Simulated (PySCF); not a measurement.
Solvent effects on NMR parameters

Atoms are numbered as in `[CH3:1][S@+:2]([CH2:3][F:4])[C@H:5]([F:6])[CH2:7][F:8]`. Hydrogens are named by the atom that carries them. Ha(C3), Ha(C7) are pro-R; Hb(C3), Hb(C7) are pro-S.

GIAO PBE0/pcSseg-1 in PySCF 2.14.0 with density-fitted response routines on one PBE0-D3(BJ)/def2-SVP conformer, non-relativistic, equivalent nuclei averaged. Solvents enter as an IEF-PCM continuum (chloroform with ε = 4.7, acetonitrile with ε = 35.7) around the gas-phase geometry. Shifts are referred to TMS, CS2, CFCl3 computed in the same medium.

In chloroform, δ in ppm: C5 100.8, C3 91.5, C7 79.1, C1 15.4, S2 112.1, F6 -205.6, F4 -221.2, F8 -248.2, H(C5) 6.60, Hb(C3) 6.25, Ha(C3) 5.99, Ha(C7) 5.63, Hb(C7) 4.88, H(C1) 2.93. Dipole moment 3.74 D.

(1) How does each δ change in the more polar medium?

(2) Which of the listed nuclei move most (in ppm), and what does the model miss?

Results:

(1) 
```csv
atoms,environment,"Δδ, acetonitrile"
C5,sp3 CH bonded to F and S,+0.1
C3,sp3 CH2 bonded to F and S,+0.6
C7,sp3 CH2 bonded to F,+0.5
C1,methyl carbon bonded to S,+0.6
S2,sulfur bonded to 3 C,+1.7
F6,fluorine on an sp3 carbon,-0.6
F4,fluorine on an sp3 carbon,-1.7
F8,fluorine on an sp3 carbon,-1.1
H(C5),hydrogen on an sp3 CH bonded to F and S,+0.03
Hb(C3),hydrogen on an sp3 CH2 bonded to F and S,+0.08
Ha(C3),hydrogen on an sp3 CH2 bonded to F and S,+0.07
Ha(C7),hydrogen on an sp3 CH2 bonded to F,-0.01
Hb(C7),hydrogen on an sp3 CH2 bonded to F,+0.06
H(C1),hydrogen on a methyl carbon bonded to S,+0.04
```

Changes are relative to chloroform. The dipole moment becomes 3.92 D in acetonitrile.

(2) S2 (sulfur bonded to 3 C, +1.7 ppm) and F4 (fluorine on an sp3 carbon, -1.7 ppm) in acetonitrile. A continuum only polarises the solute; specific hydrogen bonds, the anisotropy of aromatic solvents and changes of geometry or conformer are outside it, as are counter-ions.

Run times: of two timed runs behind this (PBE0/pcSseg-1 NMR shielding; inputs of 16 atoms), the shorter took 59 s of wall time and the longer 70 s, on one thread (processor not recorded).
